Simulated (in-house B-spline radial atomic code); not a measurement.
# The lawrencium ion Lr²⁺: [Xe] 4f14 5d9 5f14 6s2 6p6 7s1 11f1 (an excited or competing configuration)

Method: Dirac-Hartree-Fock, average of configuration, Fermi nucleus of rms radius 5.94651 fm. Calculated with an all-electron radial atomic-structure program (B-spline basis).

Z_r = [3n² - l(l+1)]/(2<r>); Z_e = n√(-2ε); the last column is Slater's effective charge. Values are occupation-weighted means over j. An effective charge above Z reflects the relativistic contraction of the inner shells.

| shell | electrons | ε (eV) | <r> (bohr) | Z_r | Z_e | Slater |
| --- | --- | --- | --- | --- | --- | --- |
| 1s | 2 | -154230 | 0.01143 | 131.22 | 106.47 | 102.70 |
| 2s | 2 | -30374 | 0.04703 | 127.59 | 94.50 | 98.85 |
| 2p | 6 | -24838 | 0.04526 | 110.46 | 85.45 | 98.85 |
| 3s | 2 | -8057.8 | 0.1233 | 109.53 | 73.01 | 91.75 |
| 3p | 6 | -6517 | 0.129 | 96.90 | 65.66 | 91.75 |
| 3d | 10 | -5097.2 | 0.1202 | 87.32 | 58.07 | 81.85 |
| 4s | 2 | -2260.5 | 0.2655 | 90.40 | 51.56 | 75.25 |
| 4p | 6 | -1745 | 0.2879 | 79.90 | 45.30 | 75.25 |
| 4d | 10 | -1213.6 | 0.3008 | 69.82 | 37.78 | 63.85 |
| 4f | 14 | -732.22 | 0.2894 | 62.20 | 29.34 | 52.45 |
| 5s | 2 | -574.57 | 0.539 | 69.58 | 32.49 | 45.35 |
| 5p | 6 | -402.83 | 0.6066 | 60.17 | 27.21 | 45.35 |
| 5d | 9 | -218 | 0.7037 | 49.03 | 20.01 | 32.20 |
| 6s | 2 | -115.9 | 1.171 | 46.12 | 17.51 | 14.20 |
| 6p | 6 | -69.722 | 1.435 | 36.94 | 13.58 | 14.20 |
| 5f | 14 | -54.2 | 0.9406 | 33.49 | 9.98 | 21.45 |
| 7s | 1 | -29.357 | 2.826 | 26.01 | 10.28 | 5.20 |
| 11f | 1 | -1.5275 | 38.08 | 4.61 | 3.69 | 3.00 |

The least bound orbital is 11f7/2 at -1.527 eV, and it is also the most diffuse (<r> = 38.1 bohr). The part-filled 5d shell lies below the filled 5f shell in orbital energy.

Spin-orbit splittings of the orbital energies (j = l + 1/2 above j = l - 1/2 when positive): 2p 6836 eV, 3p 1635 eV, 3d 304.4 eV, 4p 454.5 eV, 4d 79.63 eV, 4f 22.25 eV, 5p 120 eV, 5d 18.14 eV, 6p 22.08 eV, 5f 3.033 eV, 11f 0.00141 eV.

For the 1s electron the small component carries 16.7 % of the norm, the zero-frequency Breit interaction raises the level by 766.1 eV, self-energy by 565.1 eV, and vacuum polarisation lowers it by 169.1 eV.

Run time: the calculation behind this took 5.4 s of wall time on one thread (processor not recorded).
